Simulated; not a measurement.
The numbers below are computed, except where a source is named.
Task: The mean radii <r> (bohr) of the occupied orbitals of an atom or ion are listed with their occupations. Code: a radial shooting solver on a logarithmic mesh with Libxc functionals. Model: scalar-relativistic Kohn-Sham, LDA (Slater exchange, Perdew-Wang correlation), spin-polarised, spherical densities, finite nucleus; Fermi nuclear charge, rms radius of each element as measured or else 0.836 A^(1/3) + 0.57 fm.

orbital  occ.       <r>
1s down     1  0.009475
1s up       1  0.009475
2s up       1   0.03982
2s down     1   0.03982
2p up       3   0.04060
2p down     3   0.04060
3s up       1    0.1042
3s down     1    0.1042
3p up       3    0.1145
3p down     3    0.1145
3d up       5    0.1059
3d down     5    0.1059
4s up       1    0.2223
4s down     1    0.2223
4p up       3    0.2512
4p down     3    0.2512
4d up       5    0.2596
4d down     5    0.2596
4f up       7    0.2458
4f down     7    0.2458
5s up       1    0.4365
5s down     1    0.4364
5p up       3    0.5074
5p down     3    0.5073
5d up       5    0.5700
5d down     5    0.5700
6s up       1    0.8745
6s down     1    0.8753
5f up       7    0.6648
5f down     6    0.6654
6p up       3     1.086
6p down     3     1.088
6d up       5     1.454
6d down     5     1.457
7s up       1     1.984
7s down     1     1.986

Name the element and its charge. Open shells, if any, are filled with parallel spins first.

Result: Z = 114, flerovium, charge +3: Fl3+ in [Rn] 5f13 6d10 7s2. The 1s radius gives Z: for a bare nucleus <r> = (2 gamma + 1)/(2Z) with gamma = sqrt(1 - (Z/c)^2), 0.009254 bohr for Z = 114, and screening makes it slightly larger (0.009475 here). The occupations add up to 111, and the charge is Z minus that.

Timing: the calculation behind this took 0.39 s of wall time on one thread (processor not recorded).
